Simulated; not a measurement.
`[AlH2][SiH2]S` + `COC(OC)OC` → `C[O][AlH][SiH2]S` + `COCOC`  (formal exchange of groups at the Al–H bond)

Computed with an electronic-structure code on PBE0-D4/def2-TZVP structures; ΔE is electronic, products minus reactants. CCSD(T)/CBS adds triple-zeta CCSD(T) − MP2 to the extrapolated MP2 energy (def2 sets, frozen cores). DFT in def2-TZVPP. HSE06 is defined as in plane-wave codes. One conformer a species, not always the lowest.

```tsv
level	ΔE (kJ/mol)
LDA (SPW92)	-152.2
PBE-D4	-162.2
B97M-V	-154.1
HSE06	-160.6
CCSD/def2-SVP	-147.1
CCSD(T)/def2-SVP	-145.6
HF/CBS(def2)	-159.3
MP2/CBS(def2)	-174.9
```

**Question.** What does CCSD(T)/CBS give? (Best estimate.)

**Answer.** The calculation gave: -166.4 kJ/mol. The listed levels differ from it by 14.2, 4.2, 12.3, 5.8, 19.3, 20.8, 7.1, -8.5 kJ/mol.

Largest T1 diagnostic among the species: 0.013.

At CCSD(T), def2-SVP lies +20.8 kJ/mol from the extrapolated value and def2-TZVPP +4.8 kJ/mol. From BLYP to BHLYP (50 % exact exchange), in def2-TZVPP and without D4, ΔE moves by +7.9 kJ/mol. In def2-TZVPP, CCSD(T) changes the Hartree–Fock value by −4.2 kJ/mol (the triples alone add +0.6 kJ/mol) and MP2 changes it by −12.7 kJ/mol.

CCSD(T)/CBS has its own doubt, a few kJ/mol and more with outer-core shells, so smaller differences from it don't rank the levels.

Wall times of runs on species here (8 to 17 atoms): PBE0-D4/def2-TZVPP single point (4 runs), 2.2 to 5.5 s each on 2 to 4 threads, plus one NVIDIA H100 GPU for one of the runs; PBE0-D4/def2-TZVP vibrational analysis (3 runs), 91 s to 3.9 min each on 2 to 4 threads. They ran on various AMD EPYC and Arm Neoverse processors. The hosts and some GPUs were shared with other jobs. The program was a development build.
